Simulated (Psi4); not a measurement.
The Psi4 input:
```
memory 2 GB

molecule {
0 2
  O     1.13377266    0.12435186   -0.36781878
  B    -0.03360281   -0.52188624   -0.20573049
  O    -1.12795819   -0.03404720    0.40341739
  H     1.22824605    1.02526193   -0.02617740
  H    -1.10674775    0.86173194    0.77004098
}

set basis cc-pvtz
set reference uhf
set cc_type df
set mp2_type df
set scf_type df

energy('mp2')
print_variables()
```

Task: Predict the number of basis functions from MP2/cc-pVTZ (Psi4).

Result: 118

Task: Give the total energy at the level MP2/cc-pVTZ.

Result: -176.2796 Eh

Task: Give the MP2 correlation energy at the level MP2/cc-pVTZ.

Result: -0.5939 Eh

Task: What is the computed nuclear repulsion energy (MP2/cc-pVTZ)?

Result: 60.4700 Eh

Task: What SCF-reference <S^2> does MP2/cc-pVTZ give?

Result: 0.753

These values belong to the state on which the SCF converged, which isn't shown to be the lowest.
